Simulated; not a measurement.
Consider the ligand exchange at a Ga–O bond: `C[O][Ga]([F])[F]` + HBr → `[F][Ga]([F])[Br]` + CH₃OH.

Program: an electronic-structure code. Geometries: PBE0-D4/def2-TZVP. ΔE: electronic, gas phase. CCSD(T)/CBS is the MP2 limit (def2-TZVPP, def2-QZVPP) plus CCSD(T) − MP2 in def2-TZVPP, frozen cores. This one scheme is used for every species. For Br, Ga outer-core shells are correlated without core-valence functions, which leaves a few kJ/mol of doubt a bond. Scalar relativity is left out up to krypton. Each species was taken in one conformer, which may not be the lowest.

| species | CCSD(T)/CBS(def2) energy (Eh) |
| --- | --- |
| `C[O][Ga]([F])[F]` | -2238.65049 |
| HBr | -2573.91920 |
| `[F][Ga]([F])[Br]` | -4696.97905 |
| CH₃OH | -115.61712 |

Problem. Work out ΔE.

Solution. ΔE = (-4696.97905) + (-115.61712) − (-2238.65049) − (-2573.91920) = -0.02648 Eh = -69.5 kJ/mol.

Largest T1 diagnostic among the species: 0.014.

Leaving LDA and LC-ωPBE aside and taking each functional with its dispersion term where it has one, the values, not all of them listed here, spread over 13.0 kJ/mol, from HSE06-D4 to BLYP-D4. LDA lies +6.6 kJ/mol from PBE without D4. From BLYP to BHLYP (50 % exact exchange), in def2-TZVPP and without D4, ΔE moves by −8.7 kJ/mol.

Wall times of runs on species here (2 to 8 atoms): BLYP-D4/def2-TZVPP single point (4 runs), 0.44 to 5.5 s each on 2 to 4 threads; CCSD(T)/def2-QZVPP single point (2 runs), 6.5 to 87 s each on 2 threads. The processor was AMD EPYC 7R13 (where recorded). Some hosts were shared, and the program was a development build.
